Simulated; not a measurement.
All-electron atom: Lr in [Rn] 5f14 7s2 7p1.

Method: Dirac Kohn-Sham, PBE, spin-unpolarised, spherical densities, point nucleus; open shells are shared between the two j in proportion to 2j + 1; computed with a radial shooting solver on a logarithmic mesh with Libxc functionals.

Energy parts (hartree):
part                        energy
total                  -37785.4750
kinetic                 50254.4335
electron-nucleus      -101270.8885
Hartree                 13826.3418
exchange-correlation     -595.3618

Orbitals (lengths in bohr, moments of r in powers of bohr; r(90%) holds 90 % of the orbital's charge):
orbital	occ.	eigenvalue (hartree)	r(90%)
1s1/2	2	-5653.891	0.0214
2s1/2	2	-1104.504	0.0750
2p1/2	2	-1067.776	0.0643
2p3/2	4	-816.1785	0.0801
3s1/2	2	-288.3987	0.183
3p1/2	2	-271.9091	0.175
3p3/2	4	-212.2301	0.204
3d3/2	4	-187.7401	0.181
3d5/2	6	-176.5894	0.189
4s1/2	2	-78.14218	0.380
4p1/2	2	-70.51450	0.380
4p3/2	4	-54.09915	0.435
4d3/2	4	-42.50460	0.435
4d5/2	6	-39.65359	0.451
4f5/2	6	-24.37673	0.440
4f7/2	8	-23.57097	0.447
5s1/2	2	-18.33891	0.754
5p1/2	2	-15.15238	0.781
5p3/2	4	-10.79392	0.899
5d3/2	4	-6.24479	0.996
5d5/2	6	-5.60910	1.04
5f5/2	6	-0.56583	1.55
5f7/2	8	-0.46841	1.61
6s1/2	2	-2.68386	1.67
6p1/2	2	-1.71810	1.88
6p3/2	4	-1.03789	2.31
7s1/2	2	-0.23977	4.90
7p1/2	0.333333	-0.09998	6.66
7p3/2	0.666667	-0.06053	8.40

The highest occupied level is 7p3/2 at -1.647 eV. For comparison, the ionisation energy in NIST's Atomic Spectra Database is 4.96 eV (measured). In exact Kohn-Sham theory the highest level is minus the ionisation energy, but local and semilocal functionals leave it too shallow, through self-interaction and a potential that decays too fast; potentials with the right tail come closer. The density falls to 0.001 e/bohr^3 at r = 5.25 bohr. Summed over all electrons, <r^2> = 103.8 bohr^2, which gives a Langevin (diamagnetic) susceptibility term of -82.2 x 10^-6 cm^3/mol.

Beside tabulated values, note that spin-unpolarised runs miss the spin-polarisation part of the exchange energy of open shells.

Timing: the calculation behind this took 0.24 s (wall time) on one thread (processor not recorded).
